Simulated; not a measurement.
The numbers below are computed, except where a source is named.
Q: Ionisation of the nobelium ion No2+, [Rn] 5f14, to No3+, [Rn] 5f13, under several functionals. Scalar-relativistic Kohn-Sham, spin-polarised, spherical densities, finite nucleus; open shells are filled with parallel spins first (spin-orbit coupling, left out, can overturn this in heavy ions); a radial shooting solver on a logarithmic mesh with Libxc functionals. The NIST Atomic Spectra Database gives 25.8 eV (semi-empirical). Rank these functionals by the error of their Delta-SCF ionisation energy: SCAN; TASK exchange with Perdew-Wang LDA correlation; MS2 meta-GGA.

A: From best to worst: TASK exchange with Perdew-Wang LDA correlation 28.288 eV (+2.488); MS2 meta-GGA 28.567 eV (+2.767); SCAN 28.701 eV (+2.901). Open shells are spherical and high-spin; term and fine-structure splittings are not resolved. Spin-orbit splitting is averaged out at the scalar-relativistic level.

Timing: 6 timed runs behind this needed 0.32 to 0.48 s of wall time each (median 0.39 s), on one thread (processor not recorded).
